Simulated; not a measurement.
The actinium ion Ac4+, 85 electrons, occupied as [Hg] 6p5. Method: Dirac Kohn-Sham, PBEsol, spin-unpolarised, spherical densities, finite nucleus; open shells fill j = l - 1/2 first; Fermi nuclear charge, rms radius 5.6697 fm; computed with a radial shooting solver on a logarithmic mesh with Libxc functionals.

Radial electron density D(r) = 4 pi r^2 rho(r):

r (bohr)  D(r) (e/bohr)
0.001365          28.99
0.001835          41.88
0.002467          58.74
0.003317          79.24
0.00446           101.5
0.005948          121.2
0.007997          133.8
0.01075           134.4
0.01446           125.3
0.01944           119.4
0.02592           131.7
0.03485           159.3
0.04686           170.1
0.063             148.3
0.08403           138.6
0.113             161.8
0.1519            145.9
0.2042            101.1
0.2745            111.7
0.3662            103.4
0.4923            54.48
0.6619            36.08
0.8899            26.45
1.196             13.57
1.596             7.742
2.146             3.588
2.885            0.7720
3.878           0.05897
5.214          0.001155

D(r) has 4 maxima, at r = 0.00939, 0.0443, 0.122, 0.307 bohr, and minima at 0.0190, 0.0782, 0.219 bohr, inside which lie 2.06, 10.96, 30.10 electrons.

The run behind this took 0.14 s of wall time on one thread (processor not recorded).
